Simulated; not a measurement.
The numbers below are computed, except where a source is named.
Q: Species: Es LXXVII. Configuration: [Ar] 3d5 (the NIST ground configuration). Level of theory: scalar-relativistic Kohn-Sham, exchange-only LDA, spin-polarised, spherical densities, point nucleus; open shells are filled with parallel spins first (spin-orbit coupling, left out, can overturn this in heavy ions) (a radial shooting solver on a logarithmic mesh with Libxc functionals). Some entries of the table are withheld. Estimate them.

orbital,occ.,eigenvalue (eV),<r> (bohr)
1s up,1,-145428.8,0.01217
1s down,1,-145427.7,0.01217
2s up,1,-32827.63,0.05086
2s down,1,-32794.50,0.05083
2p up,3,-27629.55,0.04845
2p down,3,-27599.53,0.04841
3s up,1,(1),(2)
3s down,1,(3),(4)
3p up,3,-10950.26,0.1315
3p down,3,-10908.71,0.1317
3d up,5,-9969.837,0.1185
3d down,0,-9919.113,0.1188

A: 
(1) 3s up eigenvalue (eV): -12410.34
(2) 3s up <r> (bohr): 0.1274
(3) 3s down eigenvalue (eV): -12366.66
(4) 3s down <r> (bohr): 0.1275

Time and hardware: the run behind this needed 0.15 s of wall time on one thread (processor not recorded).
